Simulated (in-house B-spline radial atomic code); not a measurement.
Orbital energies and mean radii along the 97-electron series, configuration [Rn] 5f11. The effective charge is n√(-2ε), a non-relativistic measure. Computed with an all-electron radial atomic-structure program (B-spline basis): Dirac-Hartree-Fock, average of the configuration, finite nuclei.

```
  ion    Z  energy of 5p3/2 (Eh)  mean radius of 5p3/2 (bohr)  energy of 5f5/2 (Eh)  mean radius of 5f5/2 (bohr)  energy of 6p3/2 (Eh)  mean radius of 6p3/2 (bohr)  energy of 5f7/2 (Eh)  mean radius of 5f7/2 (bohr)  effective charge of 5p3/2
 Es2+   99               -10.898                      0.67921              -0.99079                       1.1044                -1.527                       1.6973              -0.91963                        1.145                     23.344
 Fm3+  100                -11.87                      0.66688               -1.6146                       1.0327               -2.0426                       1.6183               -1.5344                       1.0635                     24.362
 Md4+  101               -12.925                      0.65481               -2.3112                      0.97574               -2.6088                       1.5463               -2.2208                       1.0014                     25.421
 No5+  102               -14.051                      0.64303               -3.0722                      0.92826               -3.2198                       1.4816               -2.9705                      0.95063                     26.506
 Lr6+  103               -15.242                      0.63155               -3.8925                      0.88746               -3.8722                       1.4231               -3.7787                      0.90758                     27.607
 Rf7+  104               -16.495                      0.62037               -4.7687                      0.85167                -4.564                       1.3702                -4.642                      0.87013                     28.719
 Db8+  105               -17.806                       0.6095               -5.6984                       0.8198               -5.2936                       1.3219                -5.558                      0.83697                     29.838
 Sg9+  106               -19.172                      0.59893               -6.6796                      0.79108               -6.0599                       1.2776               -6.5246                      0.80722                     30.961
Bh10+  107               -20.593                      0.58866               -7.7109                      0.76497               -6.8621                       1.2368               -7.5405                      0.78027                     32.088
Hs11+  108               -22.066                      0.57869                -8.791                      0.74104               -7.6995                       1.1991               -8.6044                      0.75564                     33.216
Mt12+  109               -23.591                      0.56901               -9.9189                      0.71898               -8.5716                        1.164               -9.7153                      0.73299                     34.345
```

Question: How does the screening of 5p3/2 change?

Answer: Z less the effective charge goes from 75.66 at Z = 99 to 74.66 at Z = 109.

Run times: 11 timed runs behind this took 1.5 to 2.2 s of wall time each (median 1.8 s), on one thread (processor not recorded).
